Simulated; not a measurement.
Conjugated oligomer family: binding per atom (eV) at several levels, gas phase, relaxed structures. Binding counts from free atoms in the multiplicity of their measured ground term, without zero-point energy. The structures are stationary points that may keep the symmetry of their start.

| species | state | geometry | PBE-D4/def2-SVP | PBE-D4/def2-TZVP | r2SCAN-D4/def2-TZVP | PBE0-D4/def2-SVP | PBE0-D4/def2-TZVP |
| --- | --- | --- | --- | --- | --- | --- | --- |
| C[Si](C)(C)C#Cc1cnc(-c2cnc(-c3cnc(C#C[Si](C)(C)C)nc3)nc2)nc1 | singlet | r2SCAN-D4/def2-SVP | 5.04 | 4.98 | 4.81 | 4.92 | 4.86 |
| Cc1cc(-c2sc(-c3sc(-c4sc(-c5sc(-c6sc(S)cc6C)cc5C)cc4C)cc3C)cc2C)sc1S | singlet | PBE-D4/def2-SVP | 5.09 | 5.03 | 4.86 | 4.97 | 4.91 |
| Fc1cc(-c2sc(-c3sc(S)cc3F)cc2F)sc1S | singlet | r2SCAN-D4/def2-SVP | 5.21 | 5.14 | 4.92 | 5.03 | 4.96 |
| c1csc(-c2cnc(-c3cnc(-c4cnc(-c5cnc(-c6cncs6)s5)s4)s3)s2)n1 | singlet | r2SCAN-D4/def2-SVP | 5.50 | 5.43 | 5.16 | 5.29 | 5.22 |
| c1ccc(-c2ccc(-c3cccnc3)nc2)nc1 | singlet | PBE-D4/def2-SVP | 5.55 | 5.46 | 5.25 | 5.41 | 5.32 |
| c1csc(-c2ccc(-c3ccc(-c4ccc(-c5ccc(-c6cccs6)s5)s4)s3)s2)c1 | singlet | PBE-D4/def2-SVP | 5.46 | 5.39 | 5.19 | 5.31 | 5.25 |
| c1csc(-c2ccc(-c3ccc(-c4cccs4)s3)s2)c1 | singlet | PBE-D4/def2-SVP | 5.39 | 5.32 | 5.13 | 5.24 | 5.18 |

Time and hardware: 84 timed runs behind this (inputs of 25 to 64 atoms) needed 4.2 s to 2.8 min of wall time each (median 12 s), on one NVIDIA H100 GPU, with 2 to 4 threads of AMD EPYC 7R13. The hosts and some GPUs were shared, and the program was a development build.
